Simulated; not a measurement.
1,2,2-trisilylethylsilane (C₂H₁₄Si₄), SMILES [SiH3]C([SiH3])C([SiH3])[SiH3].

Geometry: ωB97X-D3(BJ)/def2-SVP. Other conformers were not sampled.

Two levels are set side by side: PBE/def2-SVPD and PBE0/def2-SVPD. Energy differences of separate SCF runs at the same geometry; the states with an electron removed or added have multiplicity 2 and 2. Differences are taken from unrounded values.

| quantity | PBE0 | PBE | PBE minus PBE0 |
|---|---|---|---|
| vertical ionisation energy (eV) | 9.64 | 9.29 | -0.35 |
| vertical singlet–triplet gap (eV) | 6.52 | 5.93 | -0.59 |
